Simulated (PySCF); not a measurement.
## What settings do to a single point of Ce(NH2)4

The sound run of Ce(NH2)4 (singlet) uses PySCF 2.14.0, RKS PBE0, Ce lcecp-2-SVP with ECP46, N def2-SVP, H def2-SVP; non-relativistic Hamiltonian with scalar-relativistic core potentials where named; density fitting; no spin-orbit coupling, grid (50, 194), threshold 1e-8 Eh and 55 cycles, at the relaxed geometry:

```xyz
13

Ce    0.0000    0.0000    0.0000
N     1.2748    1.2351    1.3018
H     1.2134    1.3763    2.3090
H     2.1261    1.7012    0.9866
N    -1.2748   -1.3018    1.2352
H    -2.1261   -0.9866    1.7012
H    -1.2134   -2.3090    1.3763
N     1.2748   -1.2351   -1.3018
H     2.1261   -1.7012   -0.9866
H     1.2134   -1.3763   -2.3090
N    -1.2748    1.3018   -1.2352
H    -1.2134    2.3090   -1.3763
H    -2.1261    0.9866   -1.7012
```

There Ce1 has a Mulliken charge of 1.21 e and the dipole about the centre of mass is 0.00 D. Each run below changes one thing and starts from free metal ions and neutral atoms unless it says otherwise; with 55 cycles, smearing, a level shift and second-order steps follow where DIIS fails, and their cycles count. Energy shifts count from the sound run. On f atoms grids over 110 angular points are at least (60, 302).

```tsv
change	outcome	cycles	energy shift (eV)	largest force component (eV/Å)	charge on Ce1 (e)	dipole about the centre of mass (D)
cycle limit 3	not converged	3	–	–	–	–
start from the bare core Hamiltonian, limit 62 cycles	converged	11	0.0000	0.01	1.21	0.00
grid (40, 110)	converged	8	-0.0455	0.05	1.21	0.00
all coordinates × 0.94	converged	8	1.63	3.36	1.06	0.00
```

(1) How does the run with this change end: threshold 1e-05?

Forces carry noise of the integration grid, about 0.01 to 0.03 eV/Å.

Results:

(1) outcome converged, cycles 6, energy shift (eV) 0.0000, largest force component (eV/Å) 0.01, charge on Ce1 (e) 1.20, dipole about the centre of mass (D) 0.00.

Time and hardware: 7 timed runs behind this (inputs of 13 atoms; 1 unconverged or failed) lasted 1.7 s to 1.7 min of wall time each (median 7.4 s), on 2 threads of Arm Neoverse V1. The hosts were shared with other jobs, which can slow a run.
